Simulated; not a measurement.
Reactions of B$_{2}$ClFH$_{4}$Si (`B[SiH](F)BCl`).

Gas-phase electronic energies from the program, PBE0-D4/def2-TZVP geometries. CCSD(T)/CBS adds triple-zeta CCSD(T) − MP2 to the extrapolated MP2 energy (def2 sets, frozen cores). This one scheme is used for every species. DFT in def2-TZVPP. For Br outer-core shells are correlated without core-valence functions, which leaves a few kJ/mol of doubt a bond. Scalar relativity is left out up to krypton. One conformer a species, not always the lowest. Close contacts that the SMILES don't draw, and that count in the energies: Br···B 2.66 Å in `B[SiH](F)Br`.

| reaction | PBE-D4 (eV) | r2SCAN-D4 (eV) | B2PLYP (eV) | CCSD(T)/CBS(def2) (eV) |
| --- | --- | --- | --- | --- |
| `B[SiH](F)BCl` + acetic acid → `CC(=O)OBCl` + `B[SiH2]F` | -1.07 | -1.21 | -1.32 | -1.26 |
| `B[SiH](F)BCl` + `OC(F)(F)F` → `FC(F)(F)OBCl` + `B[SiH2]F` | -1.23 | -1.37 | -1.46 | -1.40 |
| `B[SiH](F)BCl` + CH₃OH → `B[SiH](F)OC` + `BCl` | -1.04 | -1.22 | -1.37 | -1.31 |
| `B[SiH](F)BCl` + `OCS` → `SCOBCl` + `B[SiH2]F` | -1.58 | -1.71 | -1.80 | -1.71 |
| `B[SiH](F)BCl` + CH₃OH → `COBCl` + `B[SiH2]F` | -1.57 | -1.70 | -1.79 | -1.70 |
| `B[SiH](F)BCl` + HBr → `B[SiH](F)Br` + `BCl` | -1.19 | -1.25 | -1.24 | -1.22 |
| `B[SiH](F)BCl` + `O=C=N[SiH3]` → `B[SiH](B)F` + `O=C=N[SiH2]Cl` | 0.05 | -0.02 | -0.01 | -0.03 |
| `B[SiH](F)BCl` + ethanol → `CCOBCl` + `B[SiH2]F` | -1.58 | -1.70 | -1.80 | -1.72 |

Largest T1 diagnostic: 0.016, for `O=C=N[SiH3]`.

Wall-clock times of runs on species here (2 to 11 atoms): PBE-D4/def2-TZVPP single point (19 runs), 0.55 to 15 s each; PBE0-D4/def2-TZVP vibrational analysis (17 runs), 3.1 s to 7 min each. They ran on 2 to 4 threads of various AMD EPYC, Arm Neoverse and Intel Xeon processors (where recorded). Some hosts were shared with other jobs. The program was a development build.
